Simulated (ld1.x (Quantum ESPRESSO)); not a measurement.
# u(r) = r·R(r): atom against pseudo-atom (actinium (Ac))

Columns: radius, all-electron u(r) and pseudo u(r) of the 7s shell (level -8.71 eV) of actinium in the configuration [Xe] 4f14 5d10 6s2 5f0 6p6 6d1 7s1 7p0; PBEsol, scalar-relativistic, TM scheme, ld1.x (Quantum ESPRESSO) 7.5.

```tsv
r (bohr)	all-electron	pseudo
0.210	-0.0869	0.0219
0.420	0.0728	0.0439
0.630	0.1771	0.0661
0.840	-0.0332	0.0885
1.050	-0.2336	0.1115
1.260	-0.3041	0.1360
1.470	-0.2588	0.1633
1.680	-0.1438	0.1954
1.890	-0.0001	0.2344
2.100	0.1446	0.2826
2.310	0.2745	0.3404
2.520	0.3822	0.4053
2.730	0.4655	0.4703
2.940	0.5256	0.5259
3.150	0.5648	0.5648
3.360	0.5863	0.5863
3.570	0.5929	0.5929
3.780	0.5876	0.5876
3.990	0.5730	0.5730
4.200	0.5512	0.5512
4.410	0.5241	0.5241
4.620	0.4934	0.4934
4.830	0.4606	0.4606
5.040	0.4267	0.4267
5.250	0.3928	0.3928
5.460	0.3596	0.3596
```

Task: How many radial nodes do the two functions have?

Result: The all-electron 7s function has n − l − 1 = 6 (the table is too coarse to show those close to the nucleus); the pseudo-wave has 0, since the states of the same l below it are removed with the core.

Task: At about which radius was the pseudo-wave matched?

Result: 3.20 bohr. The columns agree to 0.0005 from 2.94 bohr on; several derivatives are matched, so the curves merge somewhat inside the radius.

Task: Is the pseudo-wave norm-conserving?

Result: Yes: the TM scheme keeps the norm inside the radius equal to the all-electron one, which fixes the energy derivative of the logarithmic derivative at the level.

Run time: the calculation behind this took 3.5 s of wall time on one thread (processor not recorded).
